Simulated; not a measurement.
Program: an electronic-structure code. Geometries: PBE0-D4/def2-TZVP. ΔE: electronic, gas phase. CCSD(T)/CBS adds triple-zeta CCSD(T) − MP2 to the extrapolated MP2 energy (def2 sets, frozen cores). This one scheme is used for every species. DFT in def2-TZVPP. B3LYP here is the variant with VWN-RPA as its local correlation; programs differ in this. For Ge outer-core shells are correlated without core-valence functions, which leaves a few kJ/mol of doubt a bond. Scalar relativity is left out up to krypton. One conformer a species, not always the lowest.

Reaction (germylene formation by 1,1-elimination): `[CH3][AlH][GeH2][NH2]` → `[CH3][AlH2]` + `[NH2][GeH]`

```
             level  ΔE (kJ/mol)  difference from CCSD(T)/CBS
       LDA (SPW92)        124.5                         26.5
            B97M-V         92.5                         -5.5
          B3LYP-D4         81.8                        -16.2
        r2SCANh-D4        110.4                         12.4
          BHLYP-D4         94.7                         -3.3
          PBE-QIDH        117.1                         19.1
            r2SCAN        106.0                          8.0
              PBE0        104.5                          6.5
       HF/def2-SVP         73.9                        -24.1
  CCSD(T)/def2-SVP         84.0                        -14.0
     HF/def2-TZVPP         76.4                        -21.6
    MP2/def2-TZVPP        111.2                         13.2
SCS-MP2/def2-TZVPP         99.2                          1.2
   CCSD/def2-TZVPP        102.2                          4.2
CCSD(T)/def2-TZVPP        104.8                          6.8
     MP2/CBS(def2)        104.4                          6.4
       CCSD(T)/CBS         98.0                            0
```

Largest T1 diagnostic among the species: 0.015.

At CCSD(T), def2-SVP lies −14.1 kJ/mol from the extrapolated value and def2-TZVPP +6.8 kJ/mol. Leaving LDA and LC-ωPBE aside and taking each functional with its dispersion term where it has one, the values, not all of them listed here, spread over 48.7 kJ/mol, from BLYP-D4 to PBE-QIDH. LDA lies +31.7 kJ/mol from PBE without D4.

CCSD(T)/CBS has its own doubt, a few kJ/mol and more with outer-core shells, so smaller differences from it don't rank the levels.

Wall-clock times of runs on species here (5 to 12 atoms): CCSD(T)/def2-SVP single point (3 runs), 0.55 to 9 s each on 2 to 4 threads; PBE0-D4/def2-TZVPP single point (3 runs), 1.1 to 4 s each on 2 to 4 threads; B3LYP-D4/def2-TZVPP single point (3 runs), 1.5 to 6.5 s each on 2 to 4 threads; LC-wPBE/def2-TZVPP single point, 3.3 s on 4 threads; PBE0-D4/def2-TZVP relaxation (3 runs), 4.3 s to 2.4 min each on 2 to 4 threads; PBE0-D4/def2-TZVP vibrational analysis (3 runs), 20 s to 3 min each on 2 to 4 threads. The processor was Arm Neoverse V2 (where recorded). Some hosts were shared, so the times are rough. The program was a development build.
